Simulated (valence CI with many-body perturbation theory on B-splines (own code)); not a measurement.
Forbidden lines of No¹⁹⁺

Method: relativistic CI+MBPT: five valence electrons over a frozen Dirac-Fock core [Xe] 4f14 5d10, a basis of 7 s, 7 p, 7 d, 7 f, 4 g, 2 h functions for each j, with the one-electron correlation potential Σ1, the two-electron term Σ2, the three-electron term Σ3, Breit, model QED; selected CI, second order for the rest, scaled by the run's own slope (own B-spline code, finite nucleus).

No measured spectrum was set against this ion. As an estimate, terms of the open shell hold to a few per cent of their energy, and close levels can change places; configurations with another count of f electrons can be misplaced by thousands of cm⁻¹. Among the levels kept, up to 1200 cm⁻¹ of a level comes from second order outside the variational space, and about a tenth of that is noise between levels of different J, which matters for small intervals.

Lines 1 to 50 of 120 in falling wavelength, among levels below 36.724 eV, chosen from the decays that carry over 1 % of a level's rate. Wavelengths and rates use the calculated energies, so an error of 2000 cm⁻¹ moves a line at 9925 Å by 20 % and its rate by three times that or more. S is in atomic units (e²a₀⁴ for E2 and M2, e²a₀⁶ for E3), for M1 in squared Bohr magnetons. Weak lines are less certain than strong ones. Lines between different terms over intervals too small for the method are left out, as are lines whose strength nearly cancels. Where a level lies close to another of its J and parity, the split of strength between their lines is uncertain.

Levels are named by their leading jj configuration (3d3/2^4 stands for four electrons in 3d with j = 3/2), which in mixed levels can hold well under half, so a name can repeat and another be missing. Letters in brackets count levels of one name in rising energy.

```tsv
λ vac (Å)	Upper	Lower	Type	A (s⁻¹)	S (a.u.)
13280	(5f5/2^2 5f7/2 6s^2) J=7/2 [a]	(5f5/2^2 5f7/2 6s^2) J=9/2 [a]	M1	5.80e+00	4.02e+00
9925	(5f5/2^2 5f7/2 6s^2) J=9/2 [b]	(5f5/2^2 5f7/2 6s^2) J=7/2 [b]	M1	1.79e+01	6.50e+00
9710	(5f5/2 5f7/2^2 6s^2) J=1/2	(5f5/2 5f7/2^2 6s^2) J=3/2 [a]	M1	1.10e+01	7.46e-01
9514	(5f5/2 5f7/2^2 6s^2) J=15/2	(5f5/2 5f7/2^2 6s^2) J=13/2 [a]	M1	7.95e+00	4.06e+00
9268	(5f5/2^2 5f7/2 6s^2) J=15/2	(5f5/2^2 5f7/2 6s^2) J=13/2	M1	2.05e+01	9.69e+00
9226	(5f5/2^2 5f7/2 6s^2) J=3/2 [a]	(5f5/2^3 6s^2) J=5/2	M1	3.52e+00	4.10e-01
8691	(5f5/2^2 5f7/2 6s^2) J=5/2 [a]	(5f5/2^3 6s^2) J=5/2	M1	8.98e+00	1.31e+00
8363	(5f5/2^2 5f7/2 6s^2) J=9/2 [a]	(5f5/2^2 5f7/2 6s^2) J=11/2 [a]	M1	1.11e+01	2.41e+00
7991	(5f5/2^3 6s^2) J=5/2	(5f5/2^3 6s^2) J=3/2	M1	5.31e+00	6.02e-01
7758	(5f5/2 5f7/2^2 6s^2) J=11/2 [a]	(5f5/2 5f7/2^2 6s^2) J=13/2 [a]	M1	4.85e+00	1.01e+00
7371	(5f5/2^2 6s^2 6p1/2) J=7/2	(5f5/2 5f7/2^2 6s^2) J=7/2 [b]	M1	5.43e+00	6.45e-01
7235	(5f5/2 5f7/2^2 6s^2) J=7/2 [b]	(5f5/2 5f7/2^2 6s^2) J=7/2 [a]	M1	2.98e+00	3.34e-01
6825	(5f5/2 5f7/2^2 6s^2) J=13/2 [b]	(5f5/2 5f7/2^2 6s^2) J=11/2 [a]	M1	6.85e+00	1.13e+00
6574	(5f5/2 5f7/2^2 6s^2) J=11/2 [b]	(5f5/2 5f7/2^2 6s^2) J=9/2 [a]	M1	4.41e+01	5.57e+00
6543	(5f5/2^2 5f7/2 6s^2) J=13/2	(5f5/2^2 5f7/2 6s^2) J=11/2 [a]	M1	1.03e+02	1.50e+01
6509	(5f5/2 5f7/2^2 6s^2) J=3/2 [a]	(5f5/2^2 5f7/2 6s^2) J=5/2 [b]	M1	2.83e+01	1.16e+00
6350	(5f5/2 5f7/2^2 6s^2) J=3/2 [b]	(5f5/2 5f7/2^2 6s^2) J=3/2 [a]	M1	1.01e+01	3.85e-01
6170	(5f5/2^2 5f7/2 6s^2) J=3/2 [b]	(5f5/2^2 5f7/2 6s^2) J=5/2 [a]	M1	1.24e+01	4.30e-01
6136	(5f5/2 5f7/2^2 6s^2) J=11/2 [a]	(5f5/2^2 5f7/2 6s^2) J=11/2 [b]	M1	1.30e+01	1.33e+00
5973	(5f5/2^2 5f7/2 6s^2) J=5/2 [b]	(5f5/2^2 5f7/2 6s^2) J=5/2 [a]	M1	1.03e+01	4.89e-01
5926	(5f5/2^2 5f7/2 6s^2) J=3/2 [b]	(5f5/2^2 5f7/2 6s^2) J=3/2 [a]	M1	5.08e+01	1.57e+00
5855	(5f5/2^2 5f7/2 6s^2) J=9/2 [b]	(5f5/2^2 5f7/2 6s^2) J=7/2 [a]	M1	6.01e+00	4.47e-01
5774	(5f5/2^2 5f7/2 6s^2) J=1/2	(5f5/2^2 5f7/2 6s^2) J=3/2 [a]	M1	2.46e+01	3.51e-01
5568	(5f5/2^2 5f7/2 6s^2) J=11/2 [b]	(5f5/2^2 5f7/2 6s^2) J=13/2	M1	1.16e+01	8.93e-01
5338	(5f5/2 5f7/2^2 6s^2) J=9/2 [a]	(5f5/2^2 5f7/2 6s^2) J=7/2 [b]	M1	5.08e+01	2.86e+00
4893	(5f5/2 5f7/2^2 6s^2) J=7/2 [a]	(5f5/2^2 5f7/2 6s^2) J=7/2 [b]	M1	2.20e+01	7.65e-01
4883	(5f5/2^2 5f7/2 6s^2) J=7/2 [b]	(5f5/2^3 6s^2) J=5/2	M1	2.66e+02	9.17e+00
4810	(5f5/2 5f7/2^2 6s^2) J=17/2	(5f5/2 5f7/2^2 6s^2) J=15/2	M1	6.04e+01	4.49e+00
4742	(5f5/2 5f7/2^2 6s^2) J=15/2	(5f5/2^2 5f7/2 6s^2) J=15/2	M1	1.52e+02	9.62e+00
4698	(5f5/2^2 5f7/2 6s^2) J=11/2 [b]	(5f5/2^2 5f7/2 6s^2) J=9/2 [a]	M1	3.91e+01	1.81e+00
4680	(5f5/2 5f7/2^2 6s^2) J=13/2 [a]	(5f5/2^2 5f7/2 6s^2) J=13/2	M1	7.32e+01	3.89e+00
4676	(5f5/2 5f7/2^2 6s^2) J=9/2 [b]	(5f5/2^2 5f7/2 6s^2) J=9/2 [b]	M1	9.95e+01	3.77e+00
4532	(5f5/2 5f7/2^2 6s^2) J=5/2 [a]	(5f5/2^2 5f7/2 6s^2) J=3/2 [b]	M1	5.25e+01	1.09e+00
4282	(5f5/2^2 5f7/2 6s^2) J=3/2 [a]	(5f5/2^3 6s^2) J=3/2	M1	2.13e+02	2.48e+00
4189	(5f5/2 5f7/2^2 6s^2) J=11/2 [b]	(5f5/2^2 5f7/2 6s^2) J=9/2 [b]	M1	4.00e+01	1.31e+00
4163	(5f5/2^2 5f7/2 6s^2) J=5/2 [a]	(5f5/2^3 6s^2) J=3/2	M1	2.45e+02	3.93e+00
4135	(5f5/2 5f7/2^2 6s^2) J=7/2 [b]	(5f5/2^2 5f7/2 6s^2) J=9/2 [b]	M1	1.17e+01	2.46e-01
4063	(5f5/2^2 5f7/2 6s^2) J=9/2 [b]	(5f5/2^2 5f7/2 6s^2) J=9/2 [a]	M1	9.65e+01	2.40e+00
4059	(5f5/2^2 5f7/2 6s^2) J=11/2 [a]	(5f5/2^3 6s^2) J=9/2	M1	5.00e+02	1.49e+01
4047	(5f5/2 5f7/2^2 6s^2) J=9/2 [b]	(5f5/2^2 5f7/2 6s^2) J=11/2 [b]	M1	4.82e+00	1.18e-01
3942	(5f5/2^2 6s^2 6p1/2) J=9/2	(5f5/2^2 5f7/2 6s^2) J=9/2 [b]	M1	4.35e+01	9.88e-01
3885	(5f5/2 5f7/2^2 6s^2) J=9/2 [a]	(5f5/2^2 5f7/2 6s^2) J=7/2 [a]	M1	1.68e+02	3.66e+00
3883	(5f5/2 5f7/2^2 6s^2) J=1/2	(5f5/2^2 5f7/2 6s^2) J=1/2	M1	3.80e+01	1.65e-01
3817	(5f5/2 5f7/2^2 6s^2) J=1/2	(5f5/2^2 5f7/2 6s^2) J=3/2 [b]	M1	2.80e+02	1.16e+00
3775	(5f5/2 5f7/2^2 6s^2) J=7/2 [b]	(5f5/2^2 5f7/2 6s^2) J=5/2 [b]	M1	2.06e+02	3.28e+00
3677	(5f5/2 5f7/2^2 6s^2) J=11/2 [b]	(5f5/2^2 5f7/2 6s^2) J=11/2 [b]	M1	2.42e+02	5.35e+00
3644	(5f5/2 5f7/2^2 6s^2) J=7/2 [a]	(5f5/2^2 5f7/2 6s^2) J=7/2 [a]	M1	1.56e+02	2.24e+00
3631	(5f5/2 5f7/2^2 6s^2) J=13/2 [b]	(5f5/2 5f7/2^2 6s^2) J=13/2 [a]	M1	3.73e+01	9.27e-01
3608	(5f5/2^2 5f7/2 6s^2) J=3/2 [b]	(5f5/2^3 6s^2) J=5/2	M1	1.07e+02	7.46e-01
3540	(5f5/2^2 5f7/2 6s^2) J=5/2 [b]	(5f5/2^3 6s^2) J=5/2	M1	1.57e+02	1.54e+00
```

Run time: the calculation behind this took 29 min on one thread of Intel Xeon at 2.3 GHz. The host was shared with other jobs, which can slow a run.
